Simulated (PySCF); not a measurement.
BBr3, charge -1, doublet, geometry from GFN2-xTB (a state made from the parent by changing its charge; the spin is typed, not shown lowest) (in this run its highest filled SCF level lies above zero, so its values depend strongly on the basis, on diffuse functions most of all); SVWN5/6-31G (PySCF).

Starting point, a job that works:

PySCF was given this input:
```python
from pyscf import gto, scf, dft

mol = gto.M(
    atom='''
B     0.02149908   -0.02457271   -0.04758981
Br   -1.60547699   -1.16290569   -0.12149488
Br    0.01555139    1.76890099   -0.90300304
Br    1.58685430   -0.60248491    1.03129646
''',
    basis='6-31g',
    charge=-1,
    spin=1,
    verbose=4,
)

mf = dft.UKS(mol)
mf.xc = 'lda,vwn'
mf.kernel()
mf.analyze()
```

It converges to -7735.36684 Eh.

Edit:
```diff
 mf.xc = 'lda,vwn'
+mf.max_cycles = 200
+mf.conv_tol = 1e-2
 mf.kernel()
```

Predict the outcome of the edited job.

mf.max_cycles is no attribute (max_cycle is), and conv_tol is loose. The run ends without an error, but with the wrong result: -7735.36666 Eh against -7735.36684 Eh for the correct input (0.113 kcal/mol).

Edit:
```diff
     atom='''
-B     0.02149908   -0.02457271   -0.04758981
+Bx     0.02149908   -0.02457271   -0.04758981
```

What happens when this is run?

The element symbol of atom 1 was typed as Bx. The program stops before any SCF cycle: `RuntimeError: Unsupported atom symbol BX`.

Edit:
```diff
     atom='''
-B     0.02149908   -0.02457271   -0.04758981
+B     0.02149908   -0.02457271
```

Predict the outcome of the edited job.

The z coordinate of atom 1 was lost. The program stops before any SCF cycle: `ValueError: Zmatrix format error at L1 Br   -1.60547699   -1.16290569   -0.12149488`.

Edit:
```diff
-mf = dft.UKS(mol)
+mf = dft.RKS(mol)
 mf.xc = 'lda,vwn'
```

What does the program do after this edit?

A restricted method was typed for an open shell. The run ends without an error, but with the result of another method (restricted open-shell): -7735.36615 Eh against -7735.36684 Eh for the correct input (0.428 kcal/mol).
